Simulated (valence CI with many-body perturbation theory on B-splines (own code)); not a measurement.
**Lv⁸⁵⁺: calculated level list**

Method: relativistic CI+MBPT: three valence electrons over a frozen Dirac-Fock core [Ar] 3d10, a basis of 9 s, 9 p, 8 d, 6 f, 3 g, 1 h functions for each j, with the one-electron correlation potential Σ1, the two-electron term Σ2, the three-electron term Σ3, Breit, model QED; selected CI, second order for the rest, scaled by the run's own slope (own B-spline code, finite nucleus).

The last digits are not significant, and no measured levels were compared; by estimate large intervals hold to a few tenths of a per cent, small ones and those within an open d or f shell to about a per cent. The start configuration was taken from a lighter ion of the sequence.

Levels 1 to 32 of 32, with energies above the lowest level, (4s^2 4p1/2) J=1/2. "Leading %" is the weight of the configuration and term that name the level; weights of strongly mixed levels are sums over their largest components and can fall short, so below about 35 % the name and the second component can differ from the true leading terms, or belong to a minority configuration. In the jj column 3d3/2^4 stands for four electrons in 3d with j = 3/2.

```csv
No.,Configuration,Term,J,E (× 10³ cm⁻¹),Leading %,Leading jj,Second component
1,4s2 4p,2P°,1/2,0.00,100,4s^2 4p1/2 (100 %),
2,4s 4p2,4P,1/2,1772.0,46,4s 4p1/2^2 (100 %),33 % 4s 4p2 2S
3,4s2 4p,2P°,3/2,9641.1,100,4s^2 4p3/2 (100 %),
4,4s 4p2,4P,3/2,11185,86,4s 4p1/2 4p3/2 (100 %),11 % 4s 4p2 2D
5,4s 4p2,2D,5/2,11323,65,4s 4p1/2 4p3/2 (100 %),34 % 4s 4p2 4P
6,4s 4p2,2D,3/2,11485,54,4s 4p1/2 4p3/2 (96 %),39 % 4s 4p2 2P
7,4s 4p2,2P,1/2,11510,67,4s 4p1/2 4p3/2 (100 %),32 % 4s 4p2 4P
8,4s2 4d,2D,3/2,12263,95,4s^2 4d3/2 (95 %),
9,4p3,2P°,3/2,13253,47,4p1/2^2 4p3/2 (94 %),26 % 4p3 2D°
10,4s 4p 4d,4F°,3/2,13673,75,4s 4p1/2 4d3/2 (98 %),19 % 4s 4p 4d 2D°
11,4s 4p 4d,2F°,5/2,13811,37,4s 4p1/2 4d3/2 (100 %),37 % 4s 4p 4d 4F°
12,4s2 4d,2D,5/2,13894,99,4s^2 4d5/2 (99 %),
13,4s 4p 4d,4D°,1/2,14008,52,4s 4p1/2 4d3/2 (100 %),42 % 4s 4p 4d 2P°
14,4s 4p 4d,2P°,3/2,14050,33,4s 4p1/2 4d3/2 (96 %),26 % 4s 4p 4d 4D°
15,4s 4p 4d,4P°,5/2,15451,38,4s 4p1/2 4d5/2 (100 %),32 % 4s 4p 4d 4D°
16,4s 4p 4d,2F°,7/2,15567,42,4s 4p1/2 4d5/2 (99 %),35 % 4s 4p 4d 4F°
17,4s 4p 4d,2F°,5/2,15651,49,4s 4p1/2 4d5/2 (99 %),25 % 4s 4p 4d 2D°
18,4s 4p 4d,2P°,3/2,15671,40,4s 4p1/2 4d5/2 (99 %),30 % 4s 4p 4d 2D°
19,4p2 4d,2D,3/2,15697,44,4p1/2^2 4d3/2 (99 %),32 % 4p2 4d 4F
20,4s2 4f,2F°,5/2,16484,99,4s^2 4f5/2 (99 %),
21,4s2 4f,2F°,7/2,17028,99,4s^2 4f7/2 (99 %),
22,4p2 4d,2D,5/2,17459,37,4p1/2^2 4d5/2 (97 %),18 % 4p2 4d 4D
23,4s 4p 4f,4G,5/2,18014,67,4s 4p1/2 4f5/2 (99 %),11 % 4s 4p 4f 2F
24,4s 4p 4f,2G,7/2,18137,37,4s 4p1/2 4f5/2 (99 %),36 % 4s 4p 4f 4G
25,4s 4p 4f,2D,5/2,18210,31,4s 4p1/2 4f5/2 (99 %),25 % 4s 4p 4f 2F
26,4s 4p 4f,4F,3/2,18215,46,4s 4p1/2 4f5/2 (100 %),42 % 4s 4p 4f 2D
27,4s 4p 4f,4D,7/2,18590,39,4s 4p1/2 4f7/2 (100 %),28 % 4s 4p 4f 4F
28,4s 4p 4f,2G,9/2,18713,42,4s 4p1/2 4f7/2 (100 %),32 % 4s 4p 4f 4G
29,4s 4p 4f,2G,7/2,18750,43,4s 4p1/2 4f7/2 (99 %),28 % 4s 4p 4f 2F
30,4s 4p 4f,2D,5/2,18774,42,4s 4p1/2 4f7/2 (97 %),29 % 4s 4p 4f 2F
31,4p2 4f,2F°,5/2,20016,42,4p1/2^2 4f5/2 (100 %),29 % 4p2 4f 4G°
32,4p2 4f,2F°,7/2,20595,38,4p1/2^2 4f7/2 (100 %),17 % 4p2 4f 4F°
```

The ionisation energy to 4s2 1S_0 of the next ion comes out as 8659 eV. All 32 levels together are meant to be complete up to 20817 × 10³ cm⁻¹.

Cost: the calculation behind this took 36 s of wall time on one thread of Arm Neoverse V1. The host was shared, so the time is rough.
